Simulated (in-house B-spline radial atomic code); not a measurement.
Configurations of neutral uranium, with energies counted from [Rn] (5f5/2)3 (6d3/2)1 7s2. Computed with an all-electron radial atomic-structure program (B-spline basis): Dirac-Hartree-Fock, average of each configuration as written, Fermi nucleus of rms radius 5.8571 fm. Energies include first-order Breit, QED and recoil terms.

Occupations are held fixed; configurations that lie above the ionisation limit could autoionise.

```csv
configuration,E - E(ref) (eV),highest orbital,its <r> (bohr)
[Rn] (5f5/2)1 (5f7/2)2 (6d3/2)1 7s2,2.4084,6d3/2,3.156
[Rn] (5f5/2)1 (5f7/2)2 (6d5/2)1 7s2,2.5796,6d5/2,3.283
[Rn] (5f7/2)3 (6d5/2)1 7s2,2.7508,6d5/2,3.243
[Rn] (5f5/2)2 (5f7/2)1 7s2 9s1,5.2233,9s1/2,20.25
[Rn] (5f5/2)2 (6d5/2)1 7s2 (10d3/2)1,7.0103,10d3/2,55.24
[Xe] 4f14 (5d3/2)3 (5d5/2)6 (5f5/2)1 (5f7/2)2 6s2 6p6 (6d5/2)1 7s2 (8p1/2)1,112.98,8p1/2,13.41
```

(1) Order these further configurations by energy, lowest first.
A. [Rn] (5f5/2)3 (6d3/2)1 (6d5/2)1 7s1
B. [Rn] (5f5/2)1 (5f7/2)2 7s2 (9p1/2)1
C. [Rn] (5f5/2)2 (5f7/2)1 (6d3/2)1 7s2
D. [Rn] (5f5/2)2 (5f7/2)1 (6d5/2)1 7s1 (7g9/2)1
E. [Rn] (5f5/2)3 (5g9/2)1 7s2

(2) How far above the reference does [Xe] 4f14 (5d3/2)4 (5d5/2)5 (5f7/2)3 6s2 6p6 (6d3/2)1 7s2 (7p3/2)1 lie?

Answers

(1) C (1.4479 eV), A (1.9491 eV), E (4.4266 eV), B (6.2218 eV), D (6.9142 eV).

(2) 104.43 eV; its least bound orbital is 7p3/2 with <r> = 5.756 bohr.

Cost: 13 timed runs behind this took 2.2 to 11 s of wall time each (median 2.5 s), on one thread (processor not recorded).
